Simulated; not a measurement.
Isoelectronic series with 58 electrons, all held in the configuration [Xe] 4f1 5d1 6s2, which need not be the ground one along the series. All-electron calculation, Dirac Kohn-Sham, PBE, spin-unpolarised, spherical densities, finite nucleus; open shells are shared between the two j in proportion to 2j + 1; Fermi nuclear charge, rms radius of each element as measured or else 0.836 A^(1/3) + 0.57 fm. Program: a radial shooting solver on a logarithmic mesh with Libxc functionals. Total energies (hartree) and orbital eigenvalues (hartree):

ion,E (hartree),5d5/2,5d3/2
Ce,-8864.7626,-0.10943,-0.11684
Dy8+,-12139.2481,-4.28418,-4.34226
W16+,-16029.2499,-11.53626,-11.69409
Pb24+,-20582.1685,-21.52352,-21.85355
Th32+,-25863.8471,-34.16606,-34.76839
Cf40+,-31968.4897,-49.43483,-50.44252
Sg48+,-39029.4688,-67.31904,-68.90389
Fl56+,-47247.7730,-87.81405,-90.19275

Timing: 8 timed runs behind this took 0.15 to 0.22 s of wall time each (median 0.17 s), on one thread (processor not recorded).
